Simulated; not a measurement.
Predict a relaxed structure of diborane 1,2-di Me (C₂H₁₀B₂), charge 0, singlet, at B3LYP-D4/def2-SVP.


```xyz
14

B    -0.660    0.696    0.658
C     0.724    1.299    1.128
H    -1.703    1.121    1.093
H    -0.721   -0.630    0.792
B    -0.801   -0.647   -0.540
C     0.448   -1.337   -1.223
H    -1.925   -1.001   -0.800
H    -0.796    0.681   -0.669
H     0.758    2.381    0.912
H     1.608    0.833    0.666
H     0.825    1.205    2.224
H     0.376   -1.248   -2.321
H     0.446   -2.420   -1.006
H     1.422   -0.931   -0.913
```
Point group C2v (tolerance 0.1 Å). This is one stationary point.

Timing: the B3LYP-D4/def2-SVP relaxation behind this (14 atoms in its input) needed 8 s (wall time) on 4 threads of Arm Neoverse V2. The host was shared, and the program was a development build.
